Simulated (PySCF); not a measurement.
Run record: EPR job, `C[NH][Ge]([GeH3])[O]C` [radical].

Method: UKS B3LYP, def2-TZVP with a decontracted core on Ge, pcH-1 on C H N O, non-relativistic, mean-field spin-orbit, GIAO (PySCF 2.14.0). Geometry: GFN2-xTB. A driver script takes a list of jobs; this job's settings line and coordinates (Å) are shown.

Command:
```bash
OMP_NUM_THREADS=1 python probes_run.py task.json out
```

Input:
```
{"job": {"kind": "epr", "basis": "pcH-1"}, "charge": 0, "multiplicity": 2}
C      2.593567    -0.573809    -0.705112
N      1.464391     0.168476    -0.209016
Ge    -0.258664     0.147693    -0.904198
Ge    -0.992716    -1.780653     0.723508
O     -0.710600     1.626766     0.059907
C     -1.991709     2.072627     0.400159
H      3.236138    -0.884984     0.124074
H      3.205400     0.003187    -1.408324
H      2.228842    -1.467051    -1.213048
H      1.742482     1.038240     0.227048
H     -2.450860    -2.234782     0.621697
H     -0.263173    -3.084232     0.426942
H     -0.811978    -1.639962     2.228849
H     -2.470383     2.590142    -0.437376
H     -1.888111     2.777057     1.229866
H     -2.640224     1.250228     0.722667
```

Output:
```
UKS, coarse grid
  cycle   1  E = -4366.08876804  |g| = 1.94e+00
  cycle   2  E = -4364.73646577  |g| = 2.11e+00
  cycle   3  E = -4365.83161798  |g| = 1.17e+00
  cycle   4  E = -4366.32522031  |g| = 2.41e-01
  cycle   5  E = -4366.32610625  |g| = 2.00e-01
  cycle   6  E = -4366.34026758  |g| = 6.74e-02
  cycle   7  E = -4366.34219827  |g| = 1.50e-02
  cycle   8  E = -4366.34229820  |g| = 4.90e-03
  cycle   9  E = -4366.34231123  |g| = 3.03e-03
  cycle  10  E = -4366.34231950  |g| = 1.13e-03
  cycle  11  E = -4366.34231988  |g| = 6.19e-04
UKS, final grid
  cycle   1  E = -4366.34230881  |g| = 6.28e-04
  cycle   2  E = -4366.34230820  |g| = 1.37e-03
  cycle   3  E = -4366.34230901  |g| = 1.28e-04
  cycle   4  E = -4366.34230901  |g| = 1.01e-04
  cycle   5  E = -4366.34230902  |g| = 4.27e-05
  cycle   6  E = -4366.34230902  |g| = 2.56e-05
E = -4366.34230902 Eh   <S^2> = 0.7562 (exact 0.7500)
g shifts (ppm)      1          2          3
  rmc          -208       -208       -208
  gc             15         22         19
  oz_so       -2121       4694       7266
  total       -2314       4509       7078
hyperfine (MHz)  atom isotope    a_iso     a_fc   dipolar eigenvalues
    0   13C      -8.49      -8.52     -1.23      0.02      1.21
    1   14N       9.59       9.35    -15.34    -15.16     30.49
    2  73Ge    -165.38    -166.74    -29.02     12.20     16.82
    3  73Ge    -146.94    -148.18    -26.47     12.96     13.52
    4   17O      -6.14      -5.67    -26.37     12.05     14.32
    5   13C      -2.73      -2.74     -0.50     -0.28      0.79
    6    1H      30.89      30.89     -2.56     -1.77      4.34
    7    1H      33.26      33.27     -2.28     -1.82      4.11
    8    1H       0.52       0.49     -2.44     -1.33      3.78
    9    1H     -21.50     -21.69    -17.14     -4.49     21.63
   10    1H      38.94      38.87     -3.28      0.43      2.85
   11    1H      15.83      15.76     -3.35      0.20      3.14
   12    1H      46.61      46.53     -3.19      0.63      2.56
   13    1H       4.91       4.91     -1.32     -1.16      2.48
   14    1H       6.38       6.38     -1.11     -1.10      2.21
   15    1H      -0.32      -0.34     -1.62     -0.80      2.42
```

rmc, gc and oz_so are the mass-correction, gauge-correction and orbital-Zeeman/spin–orbit parts of the g shift along its three principal axes; a_iso is the isotropic hyperfine coupling and a_fc its Fermi-contact part. Atoms in this output count from 0.

How far is ⟨S²⟩ from the pure-spin value?

S = 0.5 gives S(S+1) = 0.75; the run has 0.7562, 0.0062 more.

Get g_iso from the total shifts.

Their mean is 3091 ppm; added to g_e = 2.002319 it gives 2.00541.

Summary of the converged run: ⟨S²⟩ 0.756; g_iso 2.0054.

One conformer (not necessarily the lowest) at the GFN2-xTB geometry, without solvent, vibrations or thermal averaging. Scalar relativity, which matters for contact couplings of copper and heavier atoms, is left out.

On Arm Neoverse V2, one thread, no GPU, shared host with 96 logical CPUs at a one-minute load of 11, this took 6.1 min (with the writing of density and orbital grids) and 1.5 GiB of memory at its peak.
Labels such as C1 count atoms from 1, the log's own numbers from 0.
